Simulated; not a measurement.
## Molecular dynamics of B2FH5Si

Input file:

```yaml
crystal:
  periodic: [false, false, false]
  atoms:
    - { symbol: F, position_ang: [-0.297223, 2.351092, 1.520879] }
    - { symbol: B, position_ang: [-0.461737, 1.719214, 0.354074] }
    - { symbol: B, position_ang: [-0.773339, 0.101408, 0.100318] }
    - { symbol: Si, position_ang: [0.678128, -1.269742, -0.228863] }
    - { symbol: H, position_ang: [-0.326429, 2.409979, -0.661143] }
    - { symbol: H, position_ang: [-1.90549, -0.319617, -0.070104] }
    - { symbol: H, position_ang: [2.085496, -0.804236, 0.034178] }
    - { symbol: H, position_ang: [0.590021, -1.702594, -1.674322] }
    - { symbol: H, position_ang: [0.410574, -2.485504, 0.624983] }
basis:
  gaussian: { orbitals: def2-SVP }
hamiltonian:
  xc: pbe
  dispersion: d4
md:
  timestep: 4.0
  n_steps: 120
  ensemble: nvt_langevin
  temperature: 500.0
  initial_velocities: maxwell_boltzmann
  seed: 714809
  friction: 0.01
scf:
  lower_state_search: "off"
```

Command:

```bash
$ dft run input.yaml --threads 1 --pin off --max-ram 2048MiB --backend cpu --events-out ev --progress --plain --runs-dir out
```

It starts from a relaxed structure.

Output, in part (step lines, the closing report, with atoms numbered from 0):

```
md step     0: t =     0.00 fs  T =   444.4 K  F+E_penalty+E_count = -12013.35123631 eV  E_kin = 0.517040 eV  (15 SCF iters)
[... lines left out ...]
Total energy: -11985.83608605 eV, -440.4713518707 hartree
Atom 0 at     0.806488     0.221859     0.598433 Å, force    -0.536601     1.293859    -0.573324 eV/Å
Atom 1 at    18.945452     9.742171    -1.077949 Å, force     0.001839    -0.015321     0.009824 eV/Å
Atom 2 at    19.644573     4.303924     2.391860 Å, force    -0.002098     0.015091    -0.009622 eV/Å
Atom 3 at    -0.271483     1.437192     0.084281 Å, force     0.979790     0.073133    -0.075790 eV/Å
Atom 4 at  -273.178228  -113.427263    31.902520 Å, force    -0.000001     0.000000     0.000005 eV/Å
Atom 5 at  -243.390983   -32.521393   -84.811988 Å, force     0.000005     0.000002    -0.000006 eV/Å
Atom 6 at    60.232095   -29.915094    -4.114036 Å, force    -0.000083     0.000083     0.000006 eV/Å
Atom 7 at     0.695919     2.749980    -0.562032 Å, force    -0.443055    -1.366886     0.649126 eV/Å
Atom 8 at    -6.853754     3.762646    26.694261 Å, force     0.000203     0.000039    -0.000220 eV/Å
Dipole moment:    42.975809    16.286008     2.391777 e Å
```

The steps, from the saved trajectory:

```csv
time (fs),T (K),potential energy less start (eV)
0.0,444,0.000
16.0,333,0.631
32.0,324,0.894
48.0,449,0.508
64.0,561,3.021
80.0,76447,12.626
96.0,237260,11.846
112.0,172888,15.443
128.0,518716,16.705
144.0,371319,24.387
160.0,271801,24.751
176.0,216382,28.591
192.0,156866,28.007
208.0,115512,26.225
224.0,81964,26.324
240.0,58981,26.154
256.0,42647,26.516
272.0,33025,24.663
288.0,26971,25.282
304.0,21744,28.328
320.0,17385,27.268
336.0,12702,27.231
352.0,9061,28.068
368.0,6995,27.561
384.0,5002,27.451
400.0,4478,27.400
416.0,3363,27.286
432.0,2690,27.400
448.0,2031,27.449
464.0,1929,27.503
480.0,1473,27.515
```

All steps were run. The temperature shot up to 520000 K, far beyond the bath's, so the integration failed: the time step of 4 fs is too long for the fastest motions that this run met, and the later frames carry no physical meaning.

Parted: F1–B2 1.34 → 20.55 Å, B2–B3 1.67 → 6.49 Å, B2–H5 1.24 → 318.74 Å, B3–Si4 2.02 → 20.25 Å, B3–H6 1.22 → 279.55 Å, Si4–H7 1.51 → 68.27 Å. Joined: F1–Si4 4.14 → 1.70 Å. It ends as B + B + FHSi + H + H + H + H. Pairs count as bonded within 1.25 times the sum of covalent radii (0.12 Å more for H–H).

Last frame:

```xyz
9
Properties=species:S:1:pos:R:3
F 0.806 0.222 0.598
B 18.945 9.742 -1.078
B 19.645 4.304 2.392
Si -0.272 1.437 0.084
H -273.178 -113.427 31.902
H -243.391 -32.521 -84.812
H 60.232 -29.915 -4.114
H 0.696 2.750 -0.562
H -6.854 3.763 26.694
```

The run took 20 min on 1 thread of Intel(R) Xeon(R) Processor @ 2.50GHz (Skylake/Cascade Lake), with other jobs on the host, peak memory 0.17 GiB.
